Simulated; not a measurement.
The numbers below are computed, except where a source is named.
Np34+, configuration [Kr] 4d10 4f13. Level of theory: Dirac Kohn-Sham, relativistic LDA (MacDonald-Vosko exchange, VWN5 correlation), spin-unpolarised, spherical densities, finite nucleus; open shells fill j = l - 1/2 first; Fermi nuclear charge, rms radius 5.7436 fm (a radial shooting solver on a logarithmic mesh with Libxc functionals).

Radial electron density D(r) = 4 pi r^2 rho(r):

| r (bohr) | D(r) (e/bohr) |
|---|---|
| 0.0006843 | 14.39 |
| 0.0008769 | 20.10 |
| 0.001115 | 27.48 |
| 0.001417 | 37.06 |
| 0.001816 | 49.65 |
| 0.002309 | 64.56 |
| 0.002935 | 81.87 |
| 0.003761 | 101.2 |
| 0.004781 | 119.5 |
| 0.006078 | 134.5 |
| 0.007726 | 143.0 |
| 0.009901 | 142.9 |
| 0.01259 | 135.5 |
| 0.016 | 127.3 |
| 0.0205 | 128.2 |
| 0.02607 | 144.1 |
| 0.03314 | 167.6 |
| 0.04246 | 178.9 |
| 0.05398 | 165.1 |
| 0.06862 | 145.7 |
| 0.08794 | 152.2 |
| 0.1118 | 171.8 |
| 0.1421 | 157.0 |
| 0.1821 | 114.9 |
| 0.2315 | 107.3 |
| 0.2943 | 118.7 |
| 0.3771 | 90.78 |
| 0.4794 | 40.36 |
| 0.6095 | 9.692 |
| 0.781 | 1.048 |
| 0.9929 | 0.05072 |

D(r) has 4 maxima, at r = 0.00871, 0.0418, 0.117, 0.292 bohr, and minima at 0.0179, 0.0737, 0.212 bohr, inside which lie 2.07, 10.89, 30.58 electrons.

Time and hardware: the run behind this took 0.1 s on one thread (processor not recorded).
